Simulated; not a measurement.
`C=C[SiH](F)N[SiH2]Cl` + `COC(C)=O` → `C=CCOC(C)=O` + `F[SiH2]N[SiH2]Cl`  (formal exchange of groups at a C–Si bond)

Gas-phase electronic energies from the program, PBE0-D4/def2-TZVP geometries. CCSD(T)/CBS adds triple-zeta CCSD(T) − MP2 to the extrapolated MP2 energy (def2 sets, frozen cores). DFT in def2-TZVPP. One conformer a species, not always the lowest.

`C=C[SiH](F)N[SiH2]Cl`:

```xyz
14

C    -0.660   -1.809    1.490
C    -0.195   -1.419    0.306
Si    1.272   -0.316    0.129
F     1.770    0.047    1.608
N     0.834    1.097   -0.742
Si   -0.723    1.788   -0.928
Cl   -1.775    0.939   -2.488
H    -0.190   -1.492    2.417
H    -1.527   -2.457    1.586
H    -0.705   -1.763   -0.593
H     2.433   -0.935   -0.551
H     1.574    1.542   -1.268
H    -1.525    1.553    0.289
H    -0.582    3.224   -1.254
```

`COC(C)=O`:

```xyz
11

C    -0.828    1.644    0.137
O    -0.452    0.323    0.514
C     0.350   -0.312   -0.353
C     0.687   -1.687    0.134
O     0.735    0.181   -1.378
H     0.053    2.279    0.032
H    -1.367    1.634   -0.812
H    -1.469    2.010    0.935
H     1.188   -1.626    1.102
H     1.332   -2.181   -0.588
H    -0.228   -2.265    0.278
```

`C=CCOC(C)=O`:

Z-matrix (Å, degrees):
```
C
C 1 1.489
O 1 1.436 2 111.8
H 1 1.090 2 111.0 3 -117.0
H 1 1.093 2 110.6 3 121.0
C 2 1.324 1 123.4 3 118.6
H 2 1.086 1 116.0 3 -62.7
C 3 1.341 1 116.2 2 82.2
H 6 1.084 2 121.6 1 178.3
H 6 1.086 2 121.4 1 -1.2
C 8 1.497 3 110.9 1 180.0
O 8 1.202 3 123.7 1 -0.1
H 11 1.092 8 109.6 3 61.2
H 11 1.087 8 109.6 3 -178.0
H 11 1.091 8 110.1 3 -56.6
```

`F[SiH2]N[SiH2]Cl`:

```xyz
10

F     0.365   -1.361    2.142
Si    0.716    0.007    1.395
N     0.556   -0.118   -0.306
Si   -0.821    0.227   -1.270
Cl   -1.942   -1.447   -1.689
H    -0.245    1.025    1.869
H     2.124    0.310    1.734
H     1.322   -0.573   -0.787
H    -0.395    0.771   -2.578
H    -1.679    1.159   -0.510
```

```json
{"species": "`C=C[SiH](F)N[SiH2]Cl`", "PBE energy (Eh)": "-1273.73556"}
{"species": "`COC(C)=O`", "PBE energy (Eh)": "-268.18423"}
{"species": "`C=CCOC(C)=O`", "PBE energy (Eh)": "-345.50208"}
{"species": "`F[SiH2]N[SiH2]Cl`", "PBE energy (Eh)": "-1196.40496"}
```

(1) Work out ΔE.

Largest T1 diagnostic among the species: 0.014.

Results:

(1) ΔE = (-345.50208) + (-1196.40496) − (-1273.73556) − (-268.18423) = 0.01275 Eh = +33.5 kJ/mol. CCSD(T)/CBS gives +36.7 kJ/mol.

The D4 term adds +5.9 kJ/mol with B3LYP and +3.4 kJ/mol with PBE0; it sums over pairs of atoms, weighted by their polarisabilities, and B3LYP, whose exchange is more repulsive, gets the larger term.

B3LYP here is the variant with VWN-RPA as its local correlation; programs differ in this.

Wall-clock times of runs on species here (10 to 15 atoms): PBE0-D4/def2-TZVPP single point (4 runs), 2.1 to 2.8 s each on 2 to 4 threads, plus one NVIDIA H100 GPU for 2 of the runs; PBE0-D4/def2-TZVP relaxation (4 runs), 26 to 89 s each on 2 to 4 threads, plus one NVIDIA H100 GPU for 2 of the runs; CCSD(T)/def2-TZVPP single point (4 runs), 8.5 s to 2.6 min each on 2 to 4 threads, plus one NVIDIA H100 GPU for 2 of the runs; PBE0-D4/def2-TZVP vibrational analysis (2 runs), 1.9 to 2.2 min each on 4 threads. They ran on AMD EPYC 7R13 or Arm Neoverse V1 (where recorded). Some hosts and some GPUs were shared, so the times are rough. The program was a development build.
